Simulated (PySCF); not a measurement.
Core-level binding energies of Cu(IH)H

Species: Cu(IH)H, C₃H₅CuN₂ (singlet state).
Bonds: Cu1–C2, C2–N3, C2–N6, N3–C4, C4–C5, C5–N6. Hydrogens: H11 on Cu1; H7 on N3; H8 on C4; H9 on C5; H10 on N6.

Computed with PySCF 2.14.0, delta-SCF UKS SCAN, pcX-2 on the ionised atom (unc-x2c-TZVPall on a metal), pcseg-1 elsewhere, spin-free X2C. Each binding energy is the total energy of the core-ionised species, with the hole localised on one atom, minus that of the ground state; both are solved self-consistently, so orbital relaxation is included.

Problem. List the computed XPS lines with their assignment.

Solution. 
| atom(s) | bonded to | level | binding energy (eV) | 2p1/2 (eV) | above the level's lowest (eV) | count |
| --- | --- | --- | --- | --- | --- | --- |
| C2 | 2 N and Cu | C 1s | 291.90 | – | 0.00 | 1 |
| C4/C5 | N, C and H | C 1s | 292.00 | – | +0.10 | 2 |
| N3/N6 | 2 C and H | N 1s | 407.03 | – | 0.00 | 2 |
| Cu1 | C and H | Cu 2p3/2 | 936.81 | 957.46 | 0.00 | 1 |

The 2 C 1s values lie within 0.10 eV of each other; Gaussian lines of 0.5 eV full width would blend them into one maximum.

Problem. What is the longest wavelength that can ionise N 1s of N3/N6 vertically?

Solution. λ = hc/E = 12398.42 eV Å / 407.03 eV = 30.461 Å.

Problem. Express the binding energy of N 1s of N3/N6 in atomic units and per mole.

Solution. 407.03 eV = 14.9581 Eh = 39272 kJ/mol.

The first atom of each set that the bonding makes equivalent was ionised and stands for the set. The 2p values add to the ΔSCF energy of one spin-free hole a correction within the shell (spin–orbit coupling, ligand field). 2p1/2 minus 2p3/2 (ligand field included): Cu 20.65 eV. Satellites of the metal's 2p lines aren't described. Geometry: PBE0-D3(BJ)/def2-SVP; no solvent, vibrations or thermal averaging. Metal 2p energies of this one-determinant scheme are less reliable than its 1s energies.

Timing: the PySCF run behind this (11 atoms in its input) took 46 s (wall time) on one thread of Arm Neoverse V1, with a peak memory of 0.55 GiB. The host was shared with other jobs.
